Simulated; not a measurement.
Trial structure: HfF3Cl, start shape: square pyramidal with the centre at the apex.

```xyz
5

Hf    -0.0833     0.0000     0.8402
Cl     2.4814     0.0000    -0.3558
F     -0.0833     2.1481    -0.1615
F     -2.2314     0.0000    -0.1615
F     -0.0833    -2.1481    -0.1615
```
Charge 0, spin multiplicity 1.

Problem. Where does a relaxation with PBE0/def2-TZVP with def2 ECPs, restricted take it?

Solution. After 16 energy evaluations the energy has fallen by 207.4 kcal/mol and the intended bonds are there, in a shape that is tetrahedral. The end point (C3v): minimum.

Final distances Hf1–Cl2 2.340 Å, Hf1–F3 1.891 Å, Hf1–F4 1.891 Å, Hf1–F5 1.891 Å; angles at Hf1 109, 109, 109, 110, 110, 110°.

Spin–orbit coupling is left out, which matters for heavy atoms. Bonds are judged by distance (1.2 times the sum of covalent radii, 1.32 for bridging hydrogen, 1.5 where pieces are held stiffly; atoms across a flat four-ring of two O, N, S or halogen bridges, and doubly bridged s-block atoms, are not joined).
